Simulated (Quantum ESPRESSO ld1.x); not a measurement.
Input file for ld1.x (Quantum ESPRESSO 7.5):

```
 &input
    zed=99.0,
    iswitch=1,
    rel=2,
    dft='PBESOL',
    config='[Ar] 3d10 4s2 4p5 4d10 4f11 5p1 5s0 5d0 6p0 5f0',
    rel_dist='average',
    lsmall=.true.,
    prefix='ld1',
    max_out_wfc=37,
    file_charge='ld1.rho',
 /
```

Command: `OMP_NUM_THREADS=1 ld1.x < ld1.in > ld1.out`

Output (excerpt):

```
     Program LD1 v.7.5 starts

     --------------------------- All-electron run ----------------------------

     dirac relativistic calculation

     atomic number is 99.00
     dft =PBESOL   lsd =0 sic =0 latt =0  beta=0.20 tr2=1.0E-14
     Exchange-correlation= PBESOL
                           (   1   4  10   8   0   0   0)
     mesh =2151 r(mesh) =  99.97100 a.u. xmin = -8.00 dx = 0.00800
     1 Ry =  13.60569312 eV, c = 137.03599908

     n l j   nl                  e(Ry)          e(Ha)          e(eV)
     Spin orbit split results
     1 0 0.5 1S 1( 2.00)    -10334.8930     -5167.4465   -140613.3827
     2 0 0.5 2S 1( 2.00)     -2083.8048     -1041.9024    -28351.6090
     2 1 0.5 2P 1( 2.00)     -2017.5067     -1008.7534    -27449.5776
     2 1 1.5 2P 1( 4.00)     -1608.7055      -804.3528    -21887.5535
     3 0 0.5 3S 1( 2.00)      -625.0706      -312.5353     -8504.5182
     3 1 0.5 3P 1( 2.00)      -595.2543      -297.6271     -8098.8473
     3 1 1.5 3P 1( 4.00)      -498.5555      -249.2777     -6783.1930
     3 2 1.5 3D 1( 4.00)      -453.3899      -226.6950     -6168.6840
     3 2 2.5 3D 1( 6.00)      -434.6263      -217.3131     -5913.3916
     4 0 0.5 4S 1( 2.00)      -245.8463      -122.9231     -3344.9090
     4 1 0.5 4P 1( 1.67)      -232.1691      -116.0846     -3158.8221
     4 1 1.5 4P 1( 3.33)      -204.2872      -102.1436     -2779.4696
     4 2 1.5 4D 1( 4.00)      -183.2521       -91.6260     -2493.2718
     4 2 2.5 4D 1( 6.00)      -178.0793       -89.0397     -2422.8928
     4 3 2.5 4F 1( 4.71)      -151.0156       -75.5078     -2054.6725
     4 3 3.5 4F 1( 6.29)      -149.4941       -74.7470     -2033.9706
     5 1 0.5 5P 1( 0.33)      -120.9315       -60.4658     -1645.3570
     5 1 1.5 5P 1( 0.67)      -110.7235       -55.3617     -1506.4700
     5 0 0.5 5S 1( 0.00)      -127.1753       -63.5876     -1730.3077
     5 2 1.5 5D 1( 0.00)      -101.1443       -50.5721     -1376.1379
     5 2 2.5 5D 1( 0.00)       -99.2032       -49.6016     -1349.7278
     6 1 0.5 6P 1( 0.00)       -75.2886       -37.6443     -1024.3536
     6 1 1.5 6P 1( 0.00)       -70.2781       -35.1391      -956.1827
     5 3 2.5 5F 1( 0.00)       -87.5859       -43.7929     -1191.6667
     5 3 3.5 5F 1( 0.00)       -87.0145       -43.5073     -1183.8930
     Averaged results
     1 0     1S 1( 2.00)    -10334.8930     -5167.4465   -140613.3827
     2 0     2S 1( 2.00)     -2083.8048     -1041.9024    -28351.6090
     2 1     2P 1( 6.00)     -1744.9726      -872.4863    -23741.5615
     3 0     3S 1( 2.00)      -625.0706      -312.5353     -8504.5182
     3 1     3P 1( 6.00)      -530.7884      -265.3942     -7221.7444
     3 2     3D 1(10.00)      -442.1317      -221.0659     -6015.5086
     4 0     4S 1( 2.00)      -245.8463      -122.9231     -3344.9090
     4 1     4P 1( 5.00)      -213.5812      -106.7906     -2905.9204
     4 2     4D 1(10.00)      -180.1484       -90.0742     -2451.0444
     4 3     4F 1(11.00)      -150.1462       -75.0731     -2042.8429
     5 1     5P 1( 1.00)      -114.1262       -57.0631     -1552.7656
     5 0     5S 1( 0.00)      -127.1753       -63.5876     -1730.3077
     5 2     5D 1( 0.00)       -99.9796       -49.9898     -1360.2919
     6 1     6P 1( 0.00)       -71.9483       -35.9741      -978.9064
     5 3     5F 1( 0.00)       -87.2594       -43.6297     -1187.2246

     final scf error:  8.1E-15 reached in  31 iterations

     Etot =  -65906.181889 Ry,  -32953.090945 Ha, -896699.285695 eV

     Ekin =   85264.747591 Ry,   42632.373796 Ha, 1160085.989939 eV
     Encl = -167138.538363 Ry,  -83569.269181 Ha,-2274035.661988 eV
     Eh   =   16915.799085 Ry,    8457.899542 Ha,  230151.171279 eV
     Exc  =    -948.190203 Ry,    -474.095101 Ha,  -12900.784924 eV

     normalization and overlap integrals

     s(1S/1S) =  1.000000  <r> =   0.0122  <r2> =    0.0002  r(max) =   0.0070
     s(2S/2S) =  1.000000  <r> =   0.0502  <r2> =    0.0031  r(max) =   0.0430
     s(2P/2P) =  1.000000  <r> =   0.0402  <r2> =    0.0021  r(max) =   0.0307
     s(2P/2P) =  1.000000  <r> =   0.0515  <r2> =    0.0032  r(max) =   0.0400
     s(3S/3S) =  1.000000  <r> =   0.1309  <r2> =    0.0198  r(max) =   0.1226
     s(3P/3P) =  1.000000  <r> =   0.1224  <r2> =    0.0176  r(max) =   0.1131
     s(3P/3P) =  1.000000  <r> =   0.1423  <r2> =    0.0236  r(max) =   0.1317
     s(3D/3D) =  1.000000  <r> =   0.1221  <r2> =    0.0175  r(max) =   0.1012
     s(3D/3D) =  1.000000  <r> =   0.1278  <r2> =    0.0190  r(max) =   0.1061
     s(4S/4S) =  1.000000  <r> =   0.2771  <r2> =    0.0868  r(max) =   0.2684
     s(4P/4P) =  1.000000  <r> =   0.2735  <r2> =    0.0852  r(max) =   0.2642
     s(4P/4P) =  1.000000  <r> =   0.3080  <r2> =    0.1076  r(max) =   0.2979
     s(4D/4D) =  1.000000  <r> =   0.2986  <r2> =    0.1024  r(max) =   0.2839
     s(4D/4D) =  1.000000  <r> =   0.3080  <r2> =    0.1087  r(max) =   0.2931
     s(4F/4F) =  1.000000  <r> =   0.2842  <r2> =    0.0925  r(max) =   0.2400
     s(4F/4F) =  1.000000  <r> =   0.2885  <r2> =    0.0951  r(max) =   0.2439
     s(5P/5P) =  1.000000  <r> =   0.5144  <r2> =    0.2966  r(max) =   0.5173
     s(5P/5P) =  1.000000  <r> =   0.5620  <r2> =    0.3536  r(max) =   0.5694
     s(5S/5S) =  1.000000  <r> =   0.5094  <r2> =    0.2897  r(max) =   0.5132
     s(5D/5D) =  1.000000  <r> =   0.5701  <r2> =    0.3666  r(max) =   0.5740
     s(5D/5D) =  1.000000  <r> =   0.5822  <r2> =    0.3822  r(max) =   0.5879
     s(6P/6P) =  1.000000  <r> =   0.8268  <r2> =    0.7636  r(max) =   0.8701
     s(6P/6P) =  1.000000  <r> =   0.8853  <r2> =    0.8754  r(max) =   0.9351
     s(5F/5F) =  1.000000  <r> =   0.5865  <r2> =    0.3912  r(max) =   0.5879
     s(5F/5F) =  1.000000  <r> =   0.5914  <r2> =    0.3976  r(max) =   0.5927

     ------------------------ End of All-electron run ------------------------
```

Run on one thread of a shared host, so times are rough (Intel(R) Xeon(R) Processor @ 2.60GHz): 0.94 s of CPU time, 1 s wall, 31 iterations on 2151 mesh points.
